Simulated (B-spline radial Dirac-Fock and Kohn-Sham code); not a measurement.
**How the binding energies of Pa⁷⁹⁺ add up**

System: the Pa⁷⁹⁺ ion, configuration [Ne] 3s2; nuclear rms radius 5.6995 fm (A = 231).

These are calculated numbers from a radial atomic solver; the model is ΔSCF Dirac-Fock with Breit, self-energy and vacuum polarisation, finite nucleus, configuration average. Electron correlation is not included. Energies are counted from the vacuum level.

All terms are in eV, carry their sign (relaxation lowers the binding energy) and add up to the binding energy; ⟨r⟩ is the mean radius of the orbital in the initial state.

| subshell | −ε (Koopmans) | relaxation | Breit | QED | binding energy | ⟨r⟩ (bohr) |
| --- | --- | --- | --- | --- | --- | --- |
| K | 121285.6 | -30.60 | -445.65 | -247.26 | ? | 0.014 |
| L1 | 28702.3 | -4.32 | -53.34 | -42.02 | 28602.6 | 0.057 |
| L2 | 27999.5 | -7.00 | -89.89 | -3.63 | 27898.9 | 0.046 |
| L3 | 24264.0 | -4.47 | -45.72 | -5.97 | 24207.8 | 0.056 |
| M1 | 11685.4 | -0.29 | -13.78 | -11.64 | 11659.7 | 0.139 |

**Question.** Which binding energy belongs in the row of K?

**Answer.** 120562.1 eV, the sum of the terms in that row (to rounding).

For the deepest level, K (1s), the Breit terms make up -0.370 % of the binding energy, QED -0.205 % and orbital relaxation -0.025 %.

Spin-orbit splittings: 2p 3691.1 eV.

Going to the tabulated ground configuration of the next ion removes an electron from M1 (3s), computed at 11659.7 eV. NIST lists 11660 ± 140 eV as the ionisation energy of this species (theoretical), +0.33 eV from the computed value, within the stated uncertainty.
